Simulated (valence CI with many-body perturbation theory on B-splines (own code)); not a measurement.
## Valence orbitals of Cm¹⁵⁺

Level of theory: valence CI with perturbative core correlation (CI+MBPT): three valence electrons over a frozen Dirac-Fock core [Xe] 4f14 5d10, radial functions for each j: 7 s, 7 p, 7 d, 7 f, 4 g, 2 h, with the one-electron correlation potential Σ1 (screened to all orders), the two-electron term Σ2, the three-electron term Σ3, Breit, model QED; selected single and double excitations, second order for the rest, scaled by the run's own slope (own B-spline code, finite nucleus).

No measured levels were compared; by estimate terms of the open shell hold to a few per cent of their energy, and close levels can change places; configurations with another count of f electrons can be misplaced by thousands of cm⁻¹. The lowest computed level is not the ground level that NIST lists (2F°5/2, for many ions itself from theory).

These are the spectroscopic orbitals of the CI (the correlating ones are not listed), shaped by the core and the other valence electrons. h is the expectation value of the core's Dirac-Fock operator, without the valence repulsion; Σ1 is computed up to l = 3 at one energy for each symmetry, that of its lowest orbital but kept below the first core excitation, so for empty shells it is not the orbital's own correlation shift; Breit and QED include the response of the core.

```tsv
Orbital	h (hartree)	Σ1 (cm⁻¹)	Breit (cm⁻¹)	QED (cm⁻¹)	⟨r⟩ (bohr)
6s1/2	-12.196	-22742	2047	2036	1.173
7s1/2	-7.3597	-7011	948	907	1.936
8s1/2	-4.959	-3185	489	473	2.898
6p1/2	-11.143	-21985	3241	214	1.233
7p1/2	-6.8446	-6735	1439	91.9	2.047
8p1/2	-4.6696	-3194	771	50.2	3.037
6p3/2	-10.268	-18903	1359	286	1.345
7p3/2	-6.4331	-6180	638	132	2.183
8p3/2	-4.438	-3001	420	73.8	3.200
6d3/2	-8.6971	-13219	826	-102	1.504
7d3/2	-5.6295	-5108	421	-49.7	2.410
8d3/2	-3.9681	-2670	247	-28.8	3.494
6d5/2	-8.5471	-12298	432	-37.5	1.534
7d5/2	-5.553	-4865	226	-18.0	2.446
8d5/2	-3.9231	-2566	139	-10.3	3.537
5f5/2	-11.215	-20822	-264	-292	0.9268
6f5/2	-6.7031	-7394	2.1	-94.4	1.821
5f7/2	-11.137	-19858	-760	-223	0.9376
6f7/2	-6.6667	-7286	-176	-69.8	1.833
5g7/2	-7.0541		-357	-45.5	1.360
5g9/2	-7.0571		-418	-41.1	1.360
```

Among the shells of the start configuration 5f1 6s2, Σ1 is largest in size for 6s1/2, where it is 0.85 % of h.

Lowest root of each symmetry, sizes in configuration state functions:

| J | Parity | Roots | Reference | Variational | Second order | Change by selected CI (cm⁻¹) | Change by second order (cm⁻¹) |
| --- | --- | --- | --- | --- | --- | --- | --- |
| 1/2 | even | 8 | 76 | 5641 | 12637 | -1664 | -1 |
| 3/2 | even | 13 | 129 | 9512 | 23641 | -2186 | -1 |
| 5/2 | even | 15 | 157 | 11869 | 27408 | -1453 | 0 |
| 7/2 | even | 12 | 152 | 11416 | 30427 | -1714 | -1 |
| 9/2 | even | 9 | 129 | 10048 | 30040 | -1912 | -2 |
| 11/2 | even | 5 | 91 | 8039 | 17824 | -1712 | -1 |
| 13/2 | even | 3 | 60 | 5286 | 12695 | -1753 | -1 |
| 1/2 | odd | 14 | 72 | 6633 | 10275 | -2097 | 0 |
| 3/2 | odd | 27 | 126 | 11756 | 21470 | -2071 | -1 |
| 5/2 | odd | 31 | 143 | 14497 | 26576 | -2355 | -1 |
| 7/2 | odd | 30 | 135 | 14796 | 27238 | -2368 | -1 |
| 9/2 | odd | 24 | 106 | 12516 | 25852 | -2168 | -1 |
| 11/2 | odd | 16 | 71 | 9181 | 24382 | -2393 | -1 |
| 13/2 | odd | 9 | 36 | 6225 | 17718 | -2842 | -1 |
| 15/2 | odd | 5 | 16 | 3324 | 12988 | -2301 | -1 |
| 17/2 | odd | 1 | 3 | 1211 | 7306 | -3421 | -4 |

Timing: the run behind this took 2.3 min on one thread of Intel Xeon at 2.3 GHz. The host was shared, so the time is rough.
